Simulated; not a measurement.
`O=C=NB(Cl)Cl` + HI → `ClB(Cl)I` + `N=C=O` at 600 K and 1 bar (ligand exchange at a B–N bond).

Computed with an electronic-structure code on PBE0-D4/def2-TZVP structures; ΔE is electronic, products minus reactants. CCSD(T)/CBS adds triple-zeta CCSD(T) − MP2 to the extrapolated MP2 energy (def2 sets, frozen cores). This one scheme is used for every species. def2 core potentials past Kr. For I outer-core shells are correlated without core-valence functions, which leaves a few kJ/mol of doubt a bond. One conformer a species, not always the lowest.

```tsv
species	CCSD(T)/CBS energy (Eh)	H − E (kJ/mol)	S (J/(mol·K))
`O=C=NB(Cl)Cl`	-1112.39409	102.4	413.7
HI	-298.03592	31.6	227.0
`ClB(Cl)I`	-1241.89456	54.5	368.7
`N=C=O`	-168.51995	83.3	274.5
```

H − E and S are ideal-gas, rigid-rotor, harmonic terms from PBE0-D4/def2-TZVP, for one conformer and one mirror image of each species. 1 Eh = 2625.50 kJ/mol, R = 8.31446 J/(mol·K).

Question: By hand: ΔE, ΔH, ΔS and ΔG.

Answer: ΔE = (-1241.89456) + (-168.51995) − (-1112.39409) − (-298.03592) = 0.01550 Eh = 40.7 kJ/mol. Δ(H − E) = 54.5 + 83.3 − 102.4 − 31.6 = 3.8, so ΔH = 44.5 kJ/mol. ΔS = 368.7 + 274.5 − 413.7 − 227.0 = 2.5 J/(mol·K). ΔG = 44.5 − 600 × (2.5)/1000 = 43.0 kJ/mol.

Question: By hand: the equilibrium constant, and the temperature at which ΔG would vanish if ΔH and ΔS stayed fixed.

Answer: log₁₀ K = −ΔG/(RT ln 10) = -3.7. ΔG = 0 at ΔH/ΔS = 17800 K, far beyond where these terms or the molecules hold.

The number of gas molecules stays the same, so ΔS is small and ΔH decides. A doubt of 5 kJ/mol in ΔE shifts log₁₀ K by 0.4 here. Other conformers and mirror images would add mixing entropy, several J/(mol·K) or more a flexible species. Modes under 60 cm⁻¹, often nearly free rotors, make the harmonic entropy too high. These are equilibria of isolated gas molecules and say nothing of rates. Largest T1 diagnostic: 0.018 (customary marks: 0.02 for closed shells, 0.045 for open ones).

Wall-clock times of runs on species here (2 to 6 atoms): PBE0-D4/def2-TZVP relaxation (4 runs), 2 to 45 s each; PBE0-D4/def2-TZVP vibrational analysis (4 runs), 3.6 s to 3.8 min each. They ran on 2 to 4 threads of Arm Neoverse V2 (where recorded). Some hosts were shared, and the program was a development build.
